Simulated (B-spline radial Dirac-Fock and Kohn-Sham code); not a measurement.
**Total and shell-resolved photoionisation of At³⁺**

System: the At³⁺ ion, configuration [Xe] 4f14 5d10 6s2 6p2.

Input of the calculation (task.json; shells as n, l, electrons):

```json
{"items": [{
  "Z": 85,
  "q": 3,
  "cfg": [[1, 0, 2], [2, 0, 2], [2, 1, 6], [3, 0, 2], [3, 1, 6], [3, 2, 10], [4, 0, 2], [4, 1, 6], [4, 2, 10], [4, 3, 14], [5, 0, 2], [5, 1, 6], [5, 2, 10], [6, 0, 2], [6, 1, 2]],
  "A": 210,
  "rrms": 5.5391,
  "do": ["binding", "quiet", "photo"],
  "hv": [28.1, 33.8, 38.9, 42.0, 48.8, 70.5, 120.0, 165.0, 202.0, 431.0, 1150.0, 1220.0, 2030.0, 3860.0, 5910.0, 7370.0, 8830.0, 8890.0, 9430.0, 10100.0, 14700.0, 20900.0, 135000.0, 147000.0]
}]}
```

Command: `python xray_run.py task.json out`

Level of theory: the independent-particle Dirac-Slater model, thresholds from Dirac-Fock; a radial finite-basis atomic code.

Computed thresholds (eV): K 95759.5, L1 17527.9, L2 16817.1, L3 14247.1, M1 4359.7, M2 4041.1, M3 3456.0, M4 2943.3, M5 2822.2, N1 1085.5, N2 945.3, N3 798.1, N4 571.1, N5 543.7, N6 245.6, N7 239.3, O1 238.4, O2 186.4, O3 156.7, O4 79.76, O5 75.82, P1 51.31, P2 39.49, P3 35.26.

| photon energy (eV) | total (b) | K (%) | L (%) | M (%) | N (%) | O (%) | P (%) |
| --- | --- | --- | --- | --- | --- | --- | --- |
| 38.9 | 542900 | – | – | – | – | – | 100.0 |
| 48.8 | 592200 | – | – | – | – | – | 100.0 |
| 70.5 | 272300 | – | – | – | – | – | 100.0 |
| 120 | 2.657e+06 | – | – | – | – | 96.3 | 3.7 |
| 165 | 997900 | – | – | – | – | 94.0 | 6.0 |
| 202 | 724500 | – | – | – | – | 93.7 | 6.3 |
| 431 | 4.930e+06 | – | – | – | 92.3 | 7.4 | 0.4 |
| 1150 | 1.616e+06 | – | – | – | 91.7 | 8.1 | 0.3 |
| 1220 | 1.443e+06 | – | – | – | 91.4 | 8.3 | 0.3 |
| 2030 | 506500 | – | – | – | 89.3 | 10.3 | 0.4 |
| 3860 | 485500 | – | – | 75.7 | 21.1 | 3.1 | 0.1 |
| 5910 | 190200 | – | – | 77.7 | 19.0 | 3.1 | 0.2 |
| 7370 | 109400 | – | – | 77.5 | 19.0 | 3.3 | 0.2 |
| 8830 | 69110 | – | – | 77.4 | 19.1 | 3.4 | 0.2 |
| 8890 | 67930 | – | – | 77.3 | 19.1 | 3.4 | 0.2 |
| 9430 | 58430 | – | – | 77.3 | 19.1 | 3.4 | 0.2 |
| 10100 | 49020 | – | – | 77.2 | 19.1 | 3.5 | 0.2 |
| 14700 | 45610 | – | 59.4 | 31.3 | 7.8 | 1.5 | 0.1 |
| 20900 | 29360 | – | 75.0 | 19.1 | 4.8 | 1.0 | 0.1 |
| 135000 | 928.4 | 79.1 | 15.9 | 3.8 | 1.0 | 0.2 | 0.0 |
| 147000 | 743.3 | 79.4 | 15.7 | 3.7 | 1.0 | 0.2 | 0.0 |

Question: With what power of the photon energy does the total fall between 135000 and 147000 eV?

Answer: As E^-2.61. The non-relativistic Born limit for an s electron far above threshold is E^-3.5; near threshold and at relativistic energies the fall is slower.

Run: 5.8 s of CPU time on 1 thread of Neoverse-V1 (shared host), peak memory 0.49 GiB.
